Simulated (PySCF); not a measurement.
Geometry:
```
atom   x (Å)   y (Å)   z (Å)
 Tc1  -0.053   0.074  -0.654
 Sn2   0.198  -0.199   2.016
 Cl3  -1.342  -1.785   2.843
 Cl4   2.311  -0.937   2.756
 Cl5  -0.195   1.746   3.284
  C6  -0.262   0.234  -2.590
  O7  -0.385   0.324  -3.719
  C8   1.939   0.086  -0.742
  O9   3.074   0.091  -0.777
 C10  -2.018   0.036  -0.319
 O11  -3.135   0.014  -0.115
 C12  -0.046   2.047  -0.365
 O13  -0.042   3.168  -0.186
 C14  -0.040  -1.919  -0.691
 O15  -0.035  -3.055  -0.695
```

Geometry: PBE0-D3(BJ)/def2-SVP; GIAO absolute shieldings from PySCF 2.14.0 with density-fitted response routines, gas phase, scalar relativity only through the core potential, averaged over equivalent atoms.

At PBE0/pcSseg-1 (def2-TZVP on Sn, def2-TZVP on Tc) (332 basis functions):
| atoms | σ (ppm) |
| --- | --- |
| Cl3/Cl4/Cl5 | 749.6 |
| C6 | -32.0 |
| C8/C10/C12/C14 | -29.9 |
| O9/O11/O13/O15 | -103.3 |
| O7 | -96.4 |

Estimate the result of repeating the calculation with B3LYP/pcSseg-1 (def2-TZVP on Sn, def2-TZVP on Tc).

Answers


| atoms | σ at B3LYP/pcSseg-1 (def2-TZVP on Sn, def2-TZVP on Tc) | change |
| --- | --- | --- |
| Cl3/Cl4/Cl5 | 717.0 | -32.6 |
| C6 | -36.9 | -4.9 |
| C8/C10/C12/C14 | -34.7 | -4.8 |
| O9/O11/O13/O15 | -104.4 | -1.1 |
| O7 | -98.1 | -1.7 |

The largest change is at Cl3/Cl4/Cl5 (chlorine bonded to Sn). Cost: 332 basis functions.

Sn, Tc is described by an effective core potential, so it has no shielding of its own here; spin–orbit effects on the atoms bonded to it, which can be large, are absent, and the values of these neighbours are rough.

Time and hardware: of two timed runs behind this (inputs of 15 atoms), the shorter took 59 s of wall time and the longer 81 s, on 2 threads of AMD EPYC 9R45. The hosts were shared with other jobs.
